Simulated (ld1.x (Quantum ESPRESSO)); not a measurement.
plutonium: what ld1.x (Quantum ESPRESSO) 7.5 does with a changed input

Command:

```bash
ld1.x < Pu.in > Pu.out
```

Input:

```
&input
   title='Pu', zed=94., rel=1, dft='PZ', iswitch=3,
   config='[Rn] 5f6 6d0 7s1.5 7p0',
   nld=4, rlderiv=4.20, eminld=-6.0, emaxld=5.0, deld=0.02
 /
 &inputp
   pseudotype=2, tm=.true., lloc=-1, rcloc=2.20,
   nlcc=.false.,
   file_pseudopw='Pu.UPF', file_wfcaegen='ae.wfc', file_wfcncgen='nc.wfc', file_beta='beta', file_chi='chi', file_wfcusgen='us.wfc'
 /
8
6S  1  0   2.00   0.00  1.85  2.25  0.0
7S  2  0   1.50   0.00  1.85  2.25  0.0
6P  2  1   6.00   0.00  2.30  3.10  0.0
7P  3  1   0.00   0.00  2.30  3.10  0.0
6D  3  2   0.00   0.00  2.85  3.85  0.0
6D  3  2   0.00   0.85  2.85  3.85  0.0
5F  4  3   6.00   0.00  1.15  1.40  0.0
5F  4  3   0.00   0.10  1.15  1.40  0.0
 &test
   configts(1)='5f6 6s2 6p6 6d0 7s1.5 7p0'
 /
```

This is an input that runs to its end, with one change: pseudotype changed from 3 to 2. The unchanged file is no sound one. An occupied level of the Bessel-basis test differs from the generator's by 1.01 Ry, so cutoffs and ghosts were not judged. Its overlap operator is not positive definite in a basis up to 400 Ry (lowest eigenvalue p -0.21, d -1.05), so the file is unfit for use: the generalised eigenproblem breaks down once the basis is large enough, and its test numbers describe a broken file. The potential misses its own reference levels by up to 1.1 eV, so it is not fit for use.

Question: How does the run end?

Answer: The program stops in the test that follows the generation: "run_pseudo: Errors in PS-KS equation".

```
      Wfc   7S  rcut= 1.834  Using Troullier-Martins method

      Wfc   6P  rcut= 2.297  Using Troullier-Martins method

      Wfc   7P  rcut= 2.297  Using Troullier-Martins method

      Wfc   6D  rcut= 2.877  Using Troullier-Martins method

      Wfc   6D  rcut= 2.877  Using Troullier-Martins method

      Wfc   5F  rcut= 1.141  Using Troullier-Martins method

      Wfc   5F  rcut= 1.141  Using Troullier-Martins method

       Warning: n=1, l=0 expected 0 nodes, found 2
       Setting wfc to zero for this iteration
       (This warning will only be printed once per wavefunction)

       Warning: n=2, l=1 expected 0 nodes, found 1
       Setting wfc to zero for this iteration
       (This warning will only be printed once per wavefunction)

       Warning: n=2, l=0 expected 1 nodes, found 2
       Setting wfc to zero for this iteration
       (This warning will only be printed once per wavefunction)

     ------------------- End of pseudopotential generation -------------------

     Computing logarithmic derivative in   4.21216

       Warning: n=4, l=3 expected 0 nodes, found 1
       Setting wfc to zero for this iteration
       (This warning will only be printed once per wavefunction)

 %%%%%%%%%%%%%%%%%%%%%%%%%%%%%%%%%%%%%%%%%%%%%%%%%%%%%%%%%%%%%%%%%%%%%%%%%%%%%%
     Error in routine run_pseudo (1):
     Errors in PS-KS equation
 %%%%%%%%%%%%%%%%%%%%%%%%%%%%%%%%%%%%%%%%%%%%%%%%%%%%%%%%%%%%%%%%%%%%%%%%%%%%%%

     stopping ...
```

Of two timed runs behind this (1 unconverged or failed), the shorter lasted 1.4 s of wall time and the longer 3.1 s, on one thread (processor not recorded).
